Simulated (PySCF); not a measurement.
ClO, doublet, at a GFN2-xTB geometry.

Here is a job for PySCF.
```python
from pyscf import gto, scf, mp

mol = gto.M(
    atom='''
Cl   -0.000000   -0.000000   -0.492816
O     0.000000    0.000000    1.047235
''',
    basis='def2-tzvp',
    charge=0,
    spin=1,
    verbose=4,
)

mf = scf.UHF(mol)
mf.kernel()

pt = mp.MP2(mf, frozen=5)
pt.kernel()
print('E(MP2) = %.10f' % pt.e_tot)
```

Problem. What is the computed MP2 correlation energy (MP2/def2-TZVP (PySCF))?

Solution. -0.3923 Eh

Problem. Estimate the SCF-reference HOMO energy that MP2/def2-TZVP returns for this input.

Solution. -11.75 eV

Problem. Estimate the total energy that MP2/def2-TZVP returns for this input.

Solution. -534.6922 Eh

These values belong to the state on which the SCF converged, which isn't shown to be the lowest.
